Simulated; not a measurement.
The numbers below are computed, except where a source is named.
All-electron atom: Pt II in [Xe] 4f14 5d7 6p2 (not the ground configuration). Level of theory: scalar-relativistic Kohn-Sham, r2SCAN, spin-unpolarised, spherical densities, finite nucleus; meta-GGA in the generalised Kohn-Sham scheme; Fermi nuclear charge, rms radius 5.427 fm (a radial shooting solver on a logarithmic mesh with Libxc functionals).

Normalised radial functions P(r) = r R(r), r in bohr:

```
   r/bohr * 4f, o 5d (the largest magnitude, 1.42, reaches the edge; | marks zero, & curves that meet)
 0.003508                             &
 0.004793                             &
 0.006496                             &
 0.008874                             &
  0.01203                             &
  0.01643                             &
  0.02245                             *o
  0.03042                             *o
  0.04156                             * o
  0.05633                             |* o
  0.07695                             | *  o
   0.1043                             |    *o
   0.1425                             |   o     *
   0.1946                             o               *
   0.2638                        o    |                      *
   0.3604                     o       |                          *
   0.4884                         o   |                        *
   0.6673                             |    o             *
   0.9043                             |          *  o
    1.235                             |    *           o
    1.688                             | *           o
    2.287                             *        o
    3.125                             *   o
    4.235                             *o
    5.786                             &
    7.841                             &
    10.71                             &
```

4f: eigenvalue -89.419 eV, 0 radial nodes, <r> = 0.516 bohr, 90 % of the charge inside 0.832 bohr. 5d: eigenvalue -22.207 eV, 2 radial nodes at r = 0.196, 0.572 bohr, <r> = 1.52 bohr, 90 % of the charge inside 2.32 bohr.

Timing: the run behind this took 0.13 s of wall time on one thread (processor not recorded).
